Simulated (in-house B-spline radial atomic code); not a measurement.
A radial electron density 4πr²n(r) was computed for an atom or ion in its tabulated ground configuration with a B-spline radial code for spherical atoms; method: Dirac-Kohn-Sham PBE, spherical fractional occupations. Columns: r (bohr), 4πr²n(r) (electrons per bohr), bar.

```
0.000183    7.636 ##
0.000229    10.51 ##
0.000285    14.13 ###
0.000354    18.71 ####
0.000442    24.66 #####
 0.00055    32.02 ######
0.000685    41.21 ########
0.000853    52.45 ###########
 0.00106    65.85 #############
 0.00132    81.76 ################
 0.00165    100.3 ####################
 0.00205    120.1 ########################
 0.00256    141.1 ############################
 0.00318    160.8 ################################
 0.00397    177.9 ####################################
 0.00494    189.1 ######################################
 0.00615    192.7 #######################################
 0.00766    187.8 ######################################
 0.00954    176.8 ###################################
  0.0119    165.6 #################################
  0.0148    162.6 #################################
  0.0184    173.4 ###################################
   0.023    196.2 #######################################
  0.0286    216.1 ###########################################
  0.0356      217 ############################################
  0.0444    197.4 ########################################
  0.0553    181.4 ####################################
  0.0688    193.6 #######################################
  0.0857    219.1 ############################################
   0.107    211.7 ##########################################
   0.133    170.2 ##################################
   0.166    152.2 ###############################
   0.206    169.6 ##################################
   0.257    157.7 ################################
    0.32    103.7 #####################
   0.398    70.07 ##############
   0.496    68.86 ##############
   0.618    62.35 #############
    0.77    44.15 #########
   0.959    28.13 ######
    1.19    16.82 ###
    1.49    8.047 ##
    1.85    2.941 #
    2.31   0.7306 
    2.87   0.1216 
    3.58  0.01066 
    4.46 0.0004167 
    5.55 5.797e-06
```

Problem. Which atom or ion is it?
A. Mt6+
B. Mt7+
C. Bh7+
D. Hs7+

Solution. B. The area under the curve, ∫4πr²n dr = ∫r·4πr²n d(ln r) on this logarithmic grid, is 102 electrons, which only this option has. The configuration is [Rn] 5f14 6d2.

Cost: the calculation behind this took 4.2 s of wall time on one thread (processor not recorded).
